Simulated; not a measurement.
Reaction (formal exchange of groups at the Si–C bond): `[SiH3]C[SiH2][TeH]` + `CCOCN` → `CC[SiH2][TeH]` + `NCOC[SiH3]`

Computed with an electronic-structure code on PBE0-D4/def2-TZVP structures; ΔE is electronic, products minus reactants. CBS: MP2 limit from def2 TZ/QZ plus the TZ coupled-cluster correction, frozen cores. def2 core potentials past Kr. For Te outer-core shells are correlated without core-valence functions, which leaves a few kJ/mol of doubt a bond. One conformer a species, not always the lowest.

```csv
level,ΔE (kcal/mol)
SCS-MP2/def2-QZVPP,11.6
MP2/CBS(def2),11.9
```

Problem. What does CCSD(T)/CBS give? (An estimate is asked.)

Solution. The calculation gave: +11.4 kcal/mol. The listed levels differ from it by 0.2, 0.5 kcal/mol.

Largest T1 diagnostic among the species: 0.011.

From PBE to PBE0 (25 % exact exchange), in def2-TZVPP and without D4, ΔE moves by +0.8 kcal/mol.

CCSD(T)/CBS has its own doubt, a few kJ/mol and more with outer-core shells, so smaller differences from it don't rank the levels.

Wall times of runs on species here (12 to 14 atoms): PBE0-D4/def2-TZVPP single point (4 runs), 1.9 to 8.5 s each; CCSD(T)/def2-TZVPP single point (4 runs), 1.7 to 7.2 min each. They ran on 4 threads of various AMD EPYC, Arm Neoverse and Intel Xeon processors. The hosts were shared, so the times are rough. The program was a development build.
